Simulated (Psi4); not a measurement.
Here is a job for Psi4.
```
memory 2 GB

molecule {
1 1
C    -0.72438958   -0.87288884   -0.09129060
N     0.55762667   -1.03705194   -0.15259445
N     1.09045631    0.16973986   -0.01179850
C     0.15167649    1.09037013    0.13747465
N    -1.01674140    0.44847481    0.09012567
H    -1.44403652   -1.66418423   -0.17208821
H     2.10037297    0.28380633   -0.02835101
H     0.29970022    2.14638776    0.27058309
H    -1.93914925    0.86096327    0.17262278
}

set {
  basis 3-21g
  cc_type df
  mp2_type df
  scf_type df
}

energy('ccsd(t)')
print_variables()
```

Q: Give the coupled-cluster correlation energy (without the perturbative part) at the level CCSD(T)/3-21G in Psi4.

A: -0.5240 Eh

Q: Give the MP2 correlation energy at the level CCSD(T)/3-21G.

A: -0.5027 Eh

Q: Give the nuclear repulsion energy at the level CCSD(T)/3-21G.

A: 176.4873 Eh

Q: Give the total energy at the level CCSD(T)/3-21G.

A: -240.3390 Eh

Q: Estimate the number of basis functions that CCSD(T)/3-21G returns for this input.

A: 53

Q: Roughly what does it cost on one core?

A: around 14 core-seconds (rough).
